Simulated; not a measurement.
Molecule: sum formula AlO$_{2}$H$_{3}$ (charge 0, singlet). SMILES: [OH][AlH][OH]

Atoms: O1, Al2, O3, H4, H5, H6. Bonds: O1-Al2, O1-H4, Al2-O3, Al2-H5, O3-H6.

Optimised bond lengths (Å) and angles (degrees) at several levels: SVWN5/def2-TZVP with the program; PBE/def2-TZVP with the program; r2SCAN/def2-TZVP with the program; B3LYP-D3(BJ)/def2-TZVP with the program; PBE0/def2-TZVP with the program; wB97X-V/def2-TZVP with the program; MP2/def2-TZVP with the program.

```
coordinate  SVWN5/def2-TZVP  PBE/def2-TZVP  r2SCAN/def2-TZVP  B3LYP-D3(BJ)/def2-TZVP  PBE0/def2-TZVP  wB97X-V/def2-TZVP  MP2/def2-TZVP
----------  ---------------  -------------  ----------------  ----------------------  --------------  -----------------  -------------
O1-Al2                1.684            ___             1.690                   1.693           1.689              1.692          1.697
O1-H4                 0.968            ___             0.958                   0.958           0.956              0.957          0.960
Al2-O3                1.690            ___             1.696                   1.698           1.695              1.698          1.704
Al2-H5                1.579            ___             1.570                   1.565           1.571              1.569          1.565
Al2-O1-H4             123.3            ___             123.3                   123.9           123.3              123.9          122.7
O1-Al2-O3             118.3          118.6             118.4                   118.5           118.6              118.4          118.5
O1-Al2-H5             118.1            ___             118.4                   118.4           118.5              118.7          118.4
O3-Al2-H5             123.6            ___             123.3                   123.1           122.9              122.9          123.1
Al2-O3-H6             124.1            ___             123.9                   124.6           123.7              124.6          123.2
```

Problem. What belongs in the gaps?

Solution. 
- O1-Al2, PBE/def2-TZVP: 1.707
- O1-H4, PBE/def2-TZVP: 0.967
- Al2-O3, PBE/def2-TZVP: 1.714
- Al2-H5, PBE/def2-TZVP: 1.581
- Al2-O1-H4, PBE/def2-TZVP: 121.4
- O1-Al2-H5, PBE/def2-TZVP: 118.0
- O3-Al2-H5, PBE/def2-TZVP: 123.4
- Al2-O3-H6, PBE/def2-TZVP: 121.5
